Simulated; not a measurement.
Ac2+, 87 electrons, occupied as [Rn] 7p(1/2: 1, 3/2: 0) (not the ground configuration). Method: Dirac Kohn-Sham, relativistic LDA (MacDonald-Vosko exchange, VWN5 correlation), spin-unpolarised, spherical densities, finite nucleus; Fermi nuclear charge, rms radius 5.6697 fm; computed with a radial shooting solver on a logarithmic mesh with Libxc functionals.

X-ray form factor f0, the Fourier transform of the density (f0(0) = 87):

sin(theta)/lambda (1/angstrom),f0 (electrons)
0.05,85.730
0.1,82.592
0.15,78.651
0.2,74.465
0.25,70.306
0.3,66.369
0.4,59.454
0.5,53.617
0.6,48.532
0.8,40.192
1,33.863
1.25,27.751
1.5,22.978
2,16.869

The run behind this took 0.17 s of wall time on one thread (processor not recorded).
